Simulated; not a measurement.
C$_{2}$H$_{7}$BO, SMILES `BOCC`. Total charge 0; spin multiplicity 1.

```xyz
11

B     0.624   -1.105   -1.505
O     0.843   -0.108   -0.638
C     0.232   -0.071    0.645
C    -0.700    1.110    0.745
H     1.178   -1.036   -2.564
H    -0.101   -2.019   -1.208
H    -0.300   -1.012    0.825
H     1.038    0.012    1.380
H    -0.168    2.040    0.536
H    -1.523    1.017    0.032
H    -1.123    1.172    1.750
```

**Question.** What are the harmonic wavenumbers in cm⁻¹ at PBE0-D4/def2-TZVP (finite differences of forces, unscaled)? (Estimate.)

**Answer.** Computed: 71, 241, 341, 412, 493, 814, 857, 1005, 1040, 1056, 1127, 1185, 1225, 1310, 1379, 1406, 1441, 1477, 1489, 1512, 2538, 2645, 3042, 3055, 3090, 3134, 3141.

**Question.** Is this a minimum?

**Answer.** Yes, all 27 modes are real.

**Question.** Give the ideal-gas thermochemistry at 298.15 K and 1 bar (rigid rotor, harmonic oscillator; point group C1, symmetry number 1).

**Answer.** Zero-point energy 242.4 kJ/mol; H(298) − E = 259.0 kJ/mol; entropy 300.0 J/(mol·K), of which translation 159.5, rotation 100.5, vibration 40.0; G(298) − E = 169.5 kJ/mol. Modes under 100 cm⁻¹ are hindered rotations or soft bends, so the harmonic entropy is rough.

**Question.** And at 400, 500, 600, 800 and 1000 K?

**Answer.** 
| T (K) | H − E (kJ/mol) | S (J/mol/K) | G − E (kJ/mol) |
| --- | --- | --- | --- |
| 400 | 268.4 | 327.0 | 137.6 |
| 500 | 279.7 | 352.2 | 103.6 |
| 600 | 292.8 | 376.1 | 67.2 |
| 800 | 323.6 | 420.1 | -12.5 |
| 1000 | 359.0 | 459.5 | -100.6 |

Wall times of runs on this molecule (11 atoms): PBE0-D4/def2-TZVP relaxation, 19 s; PBE0-D4/def2-TZVP vibrational analysis, 76 s. They ran on 4 threads of Arm Neoverse V1. The hosts were shared with other jobs. The program was a development build.
